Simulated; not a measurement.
Program: an electronic-structure code.

The input (input.yaml):

```yaml
crystal:
  periodic: [false, false, false]
  atoms:
    - { symbol: "N", position_ang: [-0.526166, 2.094872, 0.214739] }
    - { symbol: In, position_ang: [1.10635, 0.992489, 0.755469] }
    - { symbol: O, position_ang: [0.979474, -0.918241, 0.077043] }
    - { symbol: Si, position_ang: [-0.214111, -1.793979, -0.651064] }
    - { symbol: H, position_ang: [-1.384935, 1.57067, 0.035695] }
    - { symbol: H, position_ang: [-0.750655, 2.911566, 0.785939] }
    - { symbol: H, position_ang: [2.608735, 1.418756, 1.455967] }
    - { symbol: H, position_ang: [-1.405383, -1.992935, 0.250427] }
    - { symbol: H, position_ang: [-0.730663, -1.13651, -1.90427] }
    - { symbol: H, position_ang: [0.317352, -3.146679, -1.019966] }
basis:
  gaussian: { orbitals: def2-mTZVP }
hamiltonian:
  xc: pbe
neb:
  order_check: false
  images: 9
  f_tol: 0.05
  max_iterations: 3
  final_atoms:
    - { symbol: "N", position_ang: [-0.61304446, 2.02182822, 0.37820336] }
    - { symbol: In, position_ang: [1.09122542, 0.98221908, 0.81283173] }
    - { symbol: O, position_ang: [0.90522479, -0.96725745, 0.2685509] }
    - { symbol: Si, position_ang: [-0.25828648, -1.8025735, -0.5483494] }
    - { symbol: H, position_ang: [-1.18006088, 1.6273317, -0.37570135] }
    - { symbol: H, position_ang: [-0.52004163, 3.0287746, 0.2310124] }
    - { symbol: H, position_ang: [2.50199458, 1.35640346, 1.70614316] }
    - { symbol: H, position_ang: [-1.08294691, -2.65021325, 0.37832403] }
    - { symbol: H, position_ang: [-1.21319148, -0.89001956, -1.28159752] }
    - { symbol: H, position_ang: [0.36912505, -2.70648431, -1.56943831] }
  initial_path:
    images:
      - { positions_ang: [[-0.526166, 2.094872, 0.214739], [1.10635, 0.992489, 0.755469], [0.979474, -0.918241, 0.077043], [-0.214111, -1.793979, -0.651064], [-1.384935, 1.57067, 0.035695], [-0.750655, 2.911566, 0.785939], [2.608735, 1.418756, 1.455967], [-1.405383, -1.992935, 0.250427], [-0.730663, -1.13651, -1.90427], [0.317352, -3.146679, -1.019966]] }
      - { positions_ang: [[-0.54717148, 2.09860308, 0.24705316], [1.08924466, 0.98724178, 0.75551341], [0.95437146, -0.90672645, 0.0743418], [-0.21931841, -1.79641087, -0.64966303], [-1.36330276, 1.57649406, -0.01569173], [-0.73211539, 2.93703818, 0.78748166], [2.60108813, 1.37778427, 1.44441475], [-1.38851593, -2.01765903, 0.26275317], [-0.75071011, -1.13794794, -1.88748525], [0.35642785, -3.1184081, -1.01873893]] }
      - { positions_ang: [[-0.56817696, 2.10233417, 0.27936731], [1.07213931, 0.98199457, 0.75555782], [0.92926891, -0.8952119, 0.07164061], [-0.22452583, -1.79884273, -0.64826206], [-1.34167052, 1.58231812, -0.06707847], [-0.71357579, 2.96251037, 0.78902431], [2.59344126, 1.33681253, 1.4328625], [-1.37164886, -2.04238306, 0.27507933], [-0.77075723, -1.13938587, -1.87070049], [0.39550369, -3.0901372, -1.01751187]] }
      - { positions_ang: [[-0.58918243, 2.10606525, 0.31168147], [1.05503397, 0.97674735, 0.75560223], [0.90416637, -0.88369734, 0.06893941], [-0.22973324, -1.8012746, -0.64686109], [-1.32003828, 1.58814219, -0.1184652], [-0.69503618, 2.98798255, 0.79056697], [2.58579439, 1.2958408, 1.42131025], [-1.35478179, -2.06710709, 0.2874055], [-0.79080434, -1.14082381, -1.85391574], [0.43457954, -3.06186629, -1.0162848]] }
      - { positions_ang: [[-0.61018791, 2.10979633, 0.34399563], [1.03792863, 0.97150013, 0.75564663], [0.87906382, -0.87218279, 0.06623822], [-0.23494066, -1.80370646, -0.64546012], [-1.29840604, 1.59396625, -0.16985193], [-0.67649657, 3.01345474, 0.79210963], [2.57814752, 1.25486906, 1.409758], [-1.33791472, -2.09183113, 0.29973166], [-0.81085146, -1.14226174, -1.83713098], [0.47365539, -3.03359539, -1.01505773]] }
      - { positions_ang: [[-0.63119339, 2.11352742, 0.37630979], [1.02082329, 0.96625291, 0.75569104], [0.85396128, -0.86066824, 0.06353702], [-0.24014807, -1.80613833, -0.64405915], [-1.2767738, 1.59979031, -0.22123867], [-0.65795697, 3.03892692, 0.79365229], [2.57050065, 1.21389733, 1.39820575], [-1.32104765, -2.11655516, 0.31205783], [-0.83089857, -1.14369968, -1.82034623], [0.51273124, -3.00532449, -1.01383067]] }
      - { positions_ang: [[-0.6275636, 2.09518758, 0.3766885], [1.03490371, 0.96944615, 0.76711918], [0.86421398, -0.88198608, 0.1045398], [-0.24377575, -1.80542536, -0.6249172], [-1.25743122, 1.60529859, -0.2521312], [-0.6303739, 3.03689646, 0.68112431], [2.55679944, 1.24239855, 1.45979323], [-1.2734275, -2.22328678, 0.32531107], [-0.90735715, -1.09296365, -1.71259649], [0.48401, -2.94555645, -1.1249522]] }
      - { positions_ang: [[-0.62393382, 2.07684774, 0.37706722], [1.04898414, 0.97263938, 0.77854732], [0.87446668, -0.90330393, 0.14554257], [-0.24740343, -1.8047124, -0.60577525], [-1.23808863, 1.61080687, -0.28302374], [-0.60279083, 3.03486599, 0.56859633], [2.54309822, 1.27089978, 1.52138072], [-1.22580735, -2.33001839, 0.33856431], [-0.98381574, -1.04222763, -1.60484675], [0.45528876, -2.88578842, -1.23607372]] }
      - { positions_ang: [[-0.62030403, 2.0585079, 0.37744593], [1.06306457, 0.97583262, 0.78997545], [0.88471938, -0.92462177, 0.18654535], [-0.25103111, -1.80399943, -0.5866333], [-1.21874605, 1.61631514, -0.31391628], [-0.57520777, 3.03283553, 0.45606836], [2.52939701, 1.29940101, 1.5829682], [-1.17818721, -2.43675001, 0.35181755], [-1.06027432, -0.9914916, -1.497097], [0.42656752, -2.82602038, -1.34719525]] }
      - { positions_ang: [[-0.61667425, 2.04016806, 0.37782465], [1.077145, 0.97902585, 0.80140359], [0.89497209, -0.94593961, 0.22754812], [-0.25465879, -1.80328646, -0.56749135], [-1.19940346, 1.62182342, -0.34480882], [-0.5476247, 3.03080507, 0.34354038], [2.5156958, 1.32790223, 1.64455568], [-1.13056706, -2.54348163, 0.36507079], [-1.1367329, -0.94075558, -1.38934726], [0.39784628, -2.76625235, -1.45831678]] }
      - { positions_ang: [[-0.61304446, 2.02182822, 0.37820336], [1.09122542, 0.98221908, 0.81283173], [0.90522479, -0.96725745, 0.2685509], [-0.25828648, -1.8025735, -0.5483494], [-1.18006088, 1.6273317, -0.37570135], [-0.52004163, 3.0287746, 0.2310124], [2.50199458, 1.35640346, 1.70614316], [-1.08294691, -2.65021325, 0.37832403], [-1.21319148, -0.89001956, -1.28159752], [0.36912505, -2.70648431, -1.56943831]] }
  spring: -5.0
```

Launched with:

```bash
$ dft run input.yaml --threads 2 --pin off --max-ram 3072MiB --backend cpu --events-out ev --progress --plain --runs-dir out
```

Task: Does this input run?

Result: The input was rejected before any iteration.

```
Error: invalid value for `neb.spring`: must be finite and > 0; got -5 eV/Å²
```

The PBE/def2-mTZVP path search behind this (10 atoms in its input) lasted 0.03 s of wall time on 2 threads of Arm Neoverse V2. The host was shared, and the program was a development build.
